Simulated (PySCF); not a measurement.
Someone meant to run SVWN5/STO-3G in PySCF on F6Si (SMILES F[Si-2](F)(F)(F)(F)F), charge -2, singlet, at a GFN2-xTB geometry (in this run its highest filled SCF level lies above zero, so its values depend strongly on the basis, on diffuse functions most of all).

PySCF was given this input:
```python
from pyscf import gto, scf, dft

mol = gto.Mole()
mol.atom = '''
    F     0.398849   -1.654343   -0.164620
    Si    0.000000    0.000000   -0.000000
    F     1.175047    0.400278   -1.175616
    F    -1.175047   -0.400278    1.175616
    F     1.176101    0.161115    1.230390
    F    -0.398849    1.654343    0.164620
    F    -1.176101   -0.161115   -1.230390
'''
mol.basis = 'sto-3g'
mol.charge = -2
mol.spin = 0
mol.verbose = 4
mol.build()

mf = dft.RKS(mol)
mf.xc = 'lda,vwn'
mf.kernel
print('E =', mf.e_tot)
```

What the program printed (banner, timings and long lists left out):

```
PySCF version 2.14.0

[INPUT] verbose = 4
[INPUT] num. atoms = 7
[INPUT] num. electrons = 70
[INPUT] charge = -2
[INPUT] spin (= nelec alpha-beta = 2S) = 0
[INPUT] symmetry False subgroup None
[INPUT] Mole.unit = angstrom
[INPUT] Symbol           X                Y                Z      unit          X                Y                Z       unit  Magmom
[INPUT]  1 F      0.398849000000  -1.654343000000  -0.164620000000 AA    0.753715375057  -3.126255186091  -0.311086714626 Bohr   0.0
[INPUT]  2 Si     0.000000000000   0.000000000000   0.000000000000 AA    0.000000000000   0.000000000000   0.000000000000 Bohr   0.0
[INPUT]  3 F      1.175047000000   0.400278000000  -1.175616000000 AA    2.220517013492   0.756415793689  -2.221592267657 Bohr   0.0
[INPUT]  4 F     -1.175047000000  -0.400278000000   1.175616000000 AA   -2.220517013492  -0.756415793689   2.221592267657 Bohr   0.0
[INPUT]  5 F      1.176101000000   0.161115000000   1.230390000000 AA    2.222508784827   0.304463224559   2.325100126404 Bohr   0.0
[INPUT]  6 F     -0.398849000000   1.654343000000   0.164620000000 AA   -0.753715375057   3.126255186091   0.311086714626 Bohr   0.0
[INPUT]  7 F     -1.176101000000  -0.161115000000  -1.230390000000 AA   -2.222508784827  -0.304463224559  -2.325100126404 Bohr   0.0

nuclear repulsion = 484.334515682775
number of shells = 23
number of NR pGTOs = 117
number of NR cGTOs = 39
basis = sto-3g
ecp = {}
E = 0
```

**Question.** Find the mistake and give the fix.

**Answer.** mf.kernel was named but not called. No SCF is run; the script ends without an error and prints an energy of 0. Mend: mf.kernel().
```diff
 mf.xc = 'lda,vwn'
-mf.kernel
-print('E =', mf.e_tot)
+mf.kernel()
+mf.analyze()
```
The mended run converges to -870.94147 Eh.
